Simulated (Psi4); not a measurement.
Cl5Ta, triplet, at a GFN2-xTB geometry (such geometries of metal compounds can be far from the true shape) (an excited state: Ta(V) is d0, so the ground state of TaCl5 is a closed-shell singlet; in this distorted geometry two of the Cl atoms have drawn close together) (core potentials on Ta).

The Psi4 input:
```
memory 2 GB

molecule mol {
0 3
Ta    0.110106   -0.020191    0.238663
Cl    1.126514   -0.237364    2.239855
Cl   -1.691212    0.629048   -1.573658
Cl    0.801845    2.110504   -0.069581
Cl    0.510351   -0.590219   -2.151818
Cl   -1.220307   -1.825266    0.530357
}

set {
  basis def2-sv(p)
  reference uks
}

energy('svwn')
print_variables()
```

What does this run give for the dipole moment, number of basis functions, total energy, nuclear repulsion energy, <S^2>?


- dipole moment: 0.34 D
- number of basis functions: 115
- total energy: -2351.932722 Ha
- nuclear repulsion energy: 681.6217 Eh
- <S^2>: 2.003

These values belong to the triplet state on which the SCF converged, not to the singlet ground state, and it isn't shown to be the lowest triplet.
